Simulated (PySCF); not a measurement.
Choosing a molecule for a target property.

Each SMILES stands for a single optimised conformer of the isolated species, non-relativistic unless stated; the electronic structure was computed with PySCF and density fitting.

Dipoles, sizes and rotational constants follow the conformer. The torsions of the flexible species, by atom-mapped SMILES:
- `[CH3:1][CH2:2][CH2:3][N:4][CH:5]([CH3:6])[CH3:7]`: C1–C2–C3–N4 -176°, C2–C3–N4–C5 -178°, C3–N4–C5–C6 -100°
- `[CH3:1][CH:2][N:3]([CH2:4][CH3:5])[CH2:6][CH3:7]`: C1–C2–N3–C4 178°, C2–N3–C4–C5 64°, C2–N3–C6–C7 -74°

Problem. Wanted: smallest rotational constant below 1.6 GHz (GFN2-xTB) and isotropic g value above 2.003 (unrestricted B3LYP/pcH-1, mean-field spin–orbit), at GFN2-xTB geometries. Which candidate meets both?
A. `N([CH]C)(CC)CC` [radical]
B. `C[Si@H]1C=[C]C=C1` [radical]
C. `C[Si]1C=CC=C1` [radical]
D. `CCC[N]C(C)C` [radical]

Solution. D. Computed values:
```
                    species  smallest rotational constant  isotropic g value
      CCC[N]C(C)C [radical]                     0.986 GHz            2.00437
   N([CH]C)(CC)CC [radical]                     1.532 GHz            2.00291
    C[Si]1C=CC=C1 [radical]                     1.734 GHz            2.00306
C[Si@H]1C=[C]C=C1 [radical]                     2.021 GHz            2.00195
```

Time and hardware: 4 timed runs behind this (inputs of 13 to 21 atoms) took 31 s to 2.2 min of wall time each, on one thread of various Arm Neoverse and Intel Xeon processors. The hosts were shared, so the times are rough.
